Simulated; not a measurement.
The numbers below are computed, except where a source is named.
All-electron atom: the astatine ion At+ in [Hg] 6p4. Code: a radial shooting solver on a logarithmic mesh with Libxc functionals. Model: Dirac Kohn-Sham, PW91, spin-unpolarised, spherical densities, finite nucleus; open shells fill j = l - 1/2 first; Fermi nuclear charge, rms radius 5.5391 fm.

X-ray form factor f0, the Fourier transform of the density (f0(0) = 84):

| sin(theta)/lambda (1/angstrom) | f0 (electrons) |
|---|---|
| 0.05 | 82.873 |
| 0.1 | 79.886 |
| 0.15 | 75.898 |
| 0.2 | 71.659 |
| 0.25 | 67.570 |
| 0.3 | 63.757 |
| 0.4 | 56.940 |
| 0.5 | 51.046 |
| 0.6 | 45.987 |
| 0.8 | 37.974 |
| 1 | 31.857 |
| 1.25 | 25.825 |
| 1.5 | 21.278 |
| 2 | 15.942 |

Cost: the run behind this needed 0.23 s of wall time on one thread (processor not recorded).
